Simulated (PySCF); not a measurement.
Cl₃Ti, charge +2, doublet, geometry from GFN2-xTB of the parent state (such geometries of metal compounds can be far from the true shape) (a state made from the parent by changing its charge; the spin is typed, not shown lowest).

Input for PySCF:
```python
from pyscf import gto, scf, dft

mol = gto.M(
    atom='''
Ti   -0.073133   -0.258946   -0.179570
Cl    2.026252   -0.119807   -0.401070
Cl   -0.745366   -0.825146    1.744841
Cl   -1.186243    1.280060   -1.111387
''',
    basis='3-21g',
    charge=2,
    spin=1,
    verbose=4,
)

mf = dft.ROKS(mol)
mf.xc = 'b3lyp'
mf.kernel()
```

Task: Give the number of basis functions at the level B3LYP/3-21G (PySCF).

Result: 66

Task: Estimate the Mulliken (on the basis functions themselves) charges in atom order that B3LYP/3-21G returns for this input.

Result: Ti1 1.30, Cl2 0.23, Cl3 0.23, Cl4 0.23

These values belong to the state on which the SCF converged, which isn't shown to be the lowest.
